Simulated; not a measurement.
Species: Yb+. Configuration: [Xe] 4f14 6s1.

Calculated with a radial shooting solver on a logarithmic mesh with Libxc functionals: scalar-relativistic Kohn-Sham, PBE, spin-polarised, spherical densities, finite nucleus; open shells are filled with parallel spins first (spin-orbit coupling, left out, can overturn this in heavy ions); Fermi nuclear charge, rms radius 5.3108 fm.

Energy parts (eV):
total: -382535.18
kinetic: 416765.62
electron-nucleus: -941109.42
Hartree: 149771.08
exchange-correlation: -7962.47

Orbitals (lengths in bohr, moments of r in powers of bohr; <r^-3> diverges for s and p1/2; r(max) is where P^2 peaks):
orbital  occ.  eigenvalue (eV)   r(max)      <r>  <r^-3>   <1/r>
1s up       1        -61233.85  0.01237  0.01966       -   80.62
1s down     1        -61233.84  0.01237  0.01966       -   80.62
2s up       1        -10380.60  0.07059  0.08334       -   18.80
2s down     1        -10380.60  0.07059  0.08334       -   18.80
2p up       3        -9151.041  0.05756  0.07415   15970   17.26
2p down     3        -9151.036  0.05756  0.07415   15970   17.26
3s down     1        -2344.936   0.1994   0.2167       -   6.945
3s up       1        -2344.931   0.1994   0.2167       -   6.945
3p down     3        -1974.146   0.1966   0.2162    3484   6.466
3p up       3        -1974.141   0.1966   0.2162    3484   6.466
3d down     5        -1522.347   0.1603   0.1961   458.0   6.123
3d up       5        -1522.344   0.1603   0.1961   458.0   6.123
4s down     1        -466.6597   0.4551   0.4879       -   2.935
4s up       1        -466.6497   0.4551   0.4879       -   2.935
4p down     3        -344.9366   0.4763   0.5183   790.0   2.678
4p up       3        -344.9287   0.4763   0.5183   790.0   2.678
4d down     5        -184.6211   0.4910   0.5601   87.38   2.366
4d up       5        -184.6177   0.4910   0.5601   87.37   2.366
5s up       1         -61.7148    1.071    1.209       -   1.096
5s down     1         -61.6469    1.071    1.208       -   1.097
5p up       3         -34.2591    1.233    1.450   94.34  0.8992
5p down     3         -34.1139    1.232    1.444   95.06  0.9024
4f up       7          -9.7299   0.4834   0.7889   12.27   1.729
4f down     7          -9.6974   0.4833   0.7832   12.32   1.734
6s up       1          -9.6253    3.071    3.526       -  0.3549
6s down     0          -8.7180    3.034    3.463       -  0.3619
5d up       0          -6.7197    1.989    2.829   2.729  0.4657
5d down     0          -6.0705    1.925    2.701   3.025  0.4856
6p up       0          -5.8167    3.991    4.625   7.516  0.2690

The highest occupied level is 6s up at -9.625 eV. The electron density at the nucleus is 1.085e+06 e/bohr^3 (large components only). Spin moment in Bohr magnetons: 1. Summed over all electrons, <r^2> = 50.66 bohr^2, which gives a Langevin (diamagnetic) susceptibility term of -40.1 x 10^-6 cm^3/mol. The spin density at the nucleus is 47.59 e/bohr^3 (1s 0.17, 2s 0.05, 3s 0.11, 4s -0.04, 5s -0.90, 6s 48.20).

The run behind this took 17 s of wall time on one thread (processor not recorded).
